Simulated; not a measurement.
**Si29H35(Cl)1 nanodot, groups spread as far apart as possible (charge 0, multiplicity 1)**

All values below come from PBE0-D3(BJ)/def2-SVP // PBE-D3(BJ)/def2-SVP.

```json
{
 "HOMO": "-7.18 eV",
 "dipole_moment": "1.53 D",
 "LUMO": "-1.93 eV",
 "HOMO–LUMO gap": "5.26 eV",
 "vertical ionisation energy (Delta-SCF)": "8.09 eV",
 "vertical electron affinity (Delta-SCF)": "1.06 eV",
 "total_energy": "-241386.45 eV"
}
```

```xyz
65

Si     0.0188     0.0188    -0.0152
Si    -1.3301    -1.3303     1.3553
Si    -1.3540     1.3678    -1.3668
Si     1.3678    -1.3541    -1.3667
Si     1.3720     1.3718     1.3520
Si    -2.6804    -2.6795    -0.0187
Si    -2.7115     0.0042    -2.7318
Si    -2.7193    -0.0021     2.7177
Si    -2.7256     2.7156    -0.0003
Si     0.0038    -2.7114    -2.7315
Si    -0.0012    -2.7190     2.7182
Si     0.0089     2.7314    -2.7258
Si    -0.0028     2.7236     2.7122
Si     2.7159    -2.7255    -0.0002
Si     2.7315     0.0088    -2.7258
Si     2.7241    -0.0026     2.7122
Si     2.7338     2.7337    -0.0091
Si    -4.0758    -1.4620    -1.4769
Si    -4.0836     1.4592     1.4662
Si    -1.4625    -4.0754    -1.4763
Si    -1.4602    -1.4601    -4.0945
Si    -1.4684     1.4699     4.0739
Si    -1.4739     4.0808     1.4617
Si     1.4598    -4.0835     1.4664
Si     1.4706    -1.4681     4.0741
Si     1.4800     1.4799    -4.0829
Si     1.4763     4.0916    -1.4735
Si     4.0812    -1.4737     1.4617
Si     4.0917     1.4762    -1.4735
H     -3.5831     0.8870    -3.5954
H     -3.5671    -0.9129     3.5732
H     -3.5945     3.5774    -0.8877
H      0.8866    -3.5832    -3.5951
H     -0.9084    -3.5670     3.5772
H     -0.8738     3.5978    -3.5948
H      0.8793     3.5931     3.5789
H      3.5777    -3.5943    -0.8877
H      3.5978    -0.8739    -3.5947
H      3.5936     0.8797     3.5788
H      3.6015     3.6014     0.8738
H     -4.6893    -2.4543    -2.4358
H     -5.1861    -0.7570    -0.7509
H     -5.1938     0.7400     0.7515
H     -4.7101     2.4337     2.4358
H     -2.4565    -4.6888    -2.4332
H     -0.7564    -5.1860    -0.7516
H     -2.4313    -2.4313    -4.7234
H     -0.7404    -0.7403    -5.2009
H     -2.4403     2.4462     4.6943
H     -0.7511     0.7605     5.1890
H     -2.4457     4.7027     2.4370
H     -0.7642     5.1945     0.7424
H      0.7408    -5.1938     0.7516
H      2.4343    -4.7099     2.4360
H      0.7612    -0.7508     5.1892
H      2.4468    -2.4401     4.6945
H      0.7700     0.7699    -5.2023
H      2.4558     2.4556    -4.6982
H      0.7621     5.2040    -0.7567
H      2.4458     4.7157    -2.4497
H      4.7030    -2.4456     2.4370
H      5.1949    -0.7641     0.7424
H      5.2041     0.7620    -0.7567
H      4.7158     2.4457    -2.4497
Cl    -3.8643    -3.8582     1.2784
```
